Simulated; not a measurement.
Input (r2SCAN/def2-TZVP):

Input:
```yaml
crystal:
  periodic: [false, false, false]
  atoms:
    - {symbol: O, position_ang: [1.16286152, -0.20239142, -0.09139627]}
    - {symbol: Si, position_ang: [-0.46776482, 0.06932882, 0.03513133]}
    - {symbol: H, position_ang: [-1.07060418, -0.61167173, 1.20401702]}
    - {symbol: H, position_ang: [-1.20301448, -0.28673947, -1.20022050]}
    - {symbol: H, position_ang: [-0.48056609, 1.54693909, 0.23553510]}
basis:
  gaussian:
    orbitals: def2-TZVP
hamiltonian:
  xc: {name: r2SCAN}
magnetization: {spin_polarized: true, initial_magnetization: 1}
relax: {f_tol: 0.003, max_steps: 100}
```

Output:

```
Functional definition: r2SCAN
integrals: 0.02 GiB planned
535 factors; their error is unknown
mean field: 0.24 GiB planned
mean field evaluation 1: about -9965.8399 eV, gradient 3.7e1 eV
mean field evaluation 2: about -9915.2458 eV, gradient 1.1e2 eV
mean field evaluation 4: about -9971.2487 eV, gradient 4.4e0 eV
mean field evaluation 8: about -9971.3379 eV, gradient 1.1e-1 eV
mean field evaluation 16: about -9971.3380 eV, gradient 7.6e-5 eV
mean field evaluation 32: about -9971.1570 eV, gradient 1.8e-6 eV
mean field -9971.33796387 eV, -366.4399113566 hartree, gradient 4.3e-6 eV, S^2 0.756101; 4 other end points of the search recorded, 0 dependent functions left out
the calculation of the forces begins
reference -9971.33797518 eV, -366.4399117724 hartree; 13, 12 occupied and 73, 74 virtual orbitals, 535 factors
relax step   1: F+E_penalty+E_count = -9971.33796387 eV  Δ(F+E_penalty+E_count) = +0.000e0 eV  max|allowed force component| = 2.450e-1 eV/Å  Δτ_max = 0.0000 Å  (135 SCF iters, accepted)
these checks for a lower state are left out or cut short: starts, cluster_reference, orbital_swaps, neighbouring_geometries, increment
integrals: 0.02 GiB planned
535 factors; their error is unknown
mean field: 0.24 GiB planned
mean field -9971.33905004 eV, -366.4399512725 hartree, gradient 7.4e-6 eV, S^2 0.756214; 0 other end points of the search recorded, 0 dependent functions left out
the calculation of the forces begins
reference -9971.33906136 eV, -366.4399516888 hartree; 13, 12 occupied and 73, 74 virtual orbitals, 535 factors
relax step   2: F+E_penalty+E_count = -9971.33905004 eV  Δ(F+E_penalty+E_count) = -1.086e-3 eV  max|allowed force component| = 1.592e-1 eV/Å  Δτ_max = 0.0055 Å  (49 SCF iters, accepted)
these checks for a lower state are left out or cut short: starts, cluster_reference, orbital_swaps, neighbouring_geometries, increment
integrals: 0.02 GiB planned
535 factors; their error is unknown
mean field: 0.24 GiB planned
mean field evaluation 64: about -9971.3461 eV, gradient 1.8e-3 eV
mean field -9971.33956963 eV, -366.4399703672 hartree, gradient 1.1e-5 eV, S^2 0.756334; 0 other end points of the search recorded, 0 dependent functions left out
the calculation of the forces begins
reference -9971.33958096 eV, -366.4399707837 hartree; 13, 12 occupied and 73, 74 virtual orbitals, 535 factors
relax step   3: F+E_penalty+E_count = -9971.33956963 eV  Δ(F+E_penalty+E_count) = -5.196e-4 eV  max|allowed force component| = 4.316e-2 eV/Å  Δτ_max = 0.0055 Å  (49 SCF iters, accepted)
these checks for a lower state are left out or cut short: starts, cluster_reference, orbital_swaps, neighbouring_geometries, increment
integrals: 0.02 GiB planned
535 factors; their error is unknown
mean field: 0.24 GiB planned
mean field -9971.33961264 eV, -366.4399719476 hartree, gradient 8.8e-6 eV, S^2 0.756333; 0 other end points of the search recorded, 0 dependent functions left out
the calculation of the forces begins
reference -9971.33962397 eV, -366.4399723642 hartree; 13, 12 occupied and 73, 74 virtual orbitals, 535 factors
relax step   4: F+E_penalty+E_count = -9971.33961264 eV  Δ(F+E_penalty+E_count) = -4.301e-5 eV  max|allowed force component| = 3.907e-3 eV/Å  Δτ_max = 0.0015 Å  (43 SCF iters, accepted)
these checks for a lower state are left out or cut short: starts, cluster_reference, orbital_swaps, neighbouring_geometries, increment
integrals: 0.02 GiB planned
535 factors; their error is unknown
mean field: 0.24 GiB planned
mean field evaluation 96: about -9971.3396 eV, gradient 9.9e-6 eV
mean field -9971.33961433 eV, -366.4399720098 hartree, gradient 9.9e-6 eV, S^2 0.756332; 0 other end points of the search recorded, 0 dependent functions left out
the calculation of the forces begins
reference -9971.33962566 eV, -366.4399724263 hartree; 13, 12 occupied and 73, 74 virtual orbitals, 535 factors
relax step   5: F+E_penalty+E_count = -9971.33961433 eV  Δ(F+E_penalty+E_count) = -1.691e-6 eV  max|allowed force component| = 7.976e-4 eV/Å  Δτ_max = 0.0005 Å  (39 SCF iters, accepted)
integrals: 0.02 GiB planned
535 factors; their error is unknown
mean field: 0.24 GiB planned
mean field evaluation 128: about -9971.1318 eV, gradient 1.9e-5 eV
mean field -9971.33961433 eV, -366.4399720098 hartree, gradient 9.9e-6 eV, S^2 0.756332; 5 other end points of the search recorded, 0 dependent functions left out
the calculation of the forces begins
reference -9971.33962566 eV, -366.4399724263 hartree; 13, 12 occupied and 73, 74 virtual orbitals, 535 factors
Total energy: -9971.33962566 eV, -366.4399724263 hartree
Atom 0 at     1.161770    -0.193618    -0.090150 Å, force    -0.000597     0.000637     0.000119 eV/Å
Atom 1 at    -0.463457     0.061110     0.033783 Å, force    -0.000426    -0.000257    -0.000011 eV/Å
Atom 2 at    -1.074704    -0.611325     1.208493 Å, force     0.000093    -0.000087    -0.000380 eV/Å
Atom 3 at    -1.207568    -0.285280    -1.203976 Å, force     0.000132    -0.000184     0.000331 eV/Å
Atom 4 at    -0.475129     1.544579     0.234917 Å, force     0.000798    -0.000109    -0.000059 eV/Å
Dipole moment:    -0.352083     0.048760     0.025980 e Å
```
